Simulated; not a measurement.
C₂H₅BCl₂ (`BCC(Cl)Cl`). Total charge 0; spin multiplicity 1.

Cartesian coordinates in Å:
```
B -0.9346 -1.1759 0.1545
C 0.3648 -0.3333 0.3162
C 0.3186 1.0505 -0.2755
Cl 0.1535 0.9511 -2.0454
Cl 1.7562 2.0082 0.1499
H -0.9073 -2.3446 0.4031
H -1.9733 -0.6650 -0.1463
H 1.2538 -0.8653 -0.0368
H 0.5070 -0.2468 1.4072
H -0.5388 1.6211 0.0732
```

(1) What are the harmonic wavenumbers in cm⁻¹ at PBE0-D4/def2-TZVP (finite differences of forces, unscaled)? (Best estimate.)

(2) Is this a minimum?

(3) Give the ideal-gas thermochemistry at 298.15 K and 1 bar (rigid rotor, harmonic oscillator; point group C1, symmetry number 1).

Answers

(1) The program gave: 108, 159, 234, 268, 353, 386, 561, 703, 737, 835, 977, 1030, 1086, 1170, 1217, 1243, 1276, 1333, 1402, 2590, 2675, 2997, 3088, 3149.

(2) Yes, all 24 modes are real.

(3) Zero-point energy 176.9 kJ/mol; H(298) − E = 196.4 kJ/mol; entropy 338.0 J/(mol·K), of which translation 167.6, rotation 115.2, vibration 55.2; G(298) − E = 95.6 kJ/mol.

Wall-clock times of runs on this molecule (10 atoms): PBE0-D4/def2-TZVP relaxation, 34 s; PBE0-D4/def2-TZVP vibrational analysis, 2.4 min. They ran on 4 threads of Arm Neoverse V1. The hosts were shared, and the program was a development build.
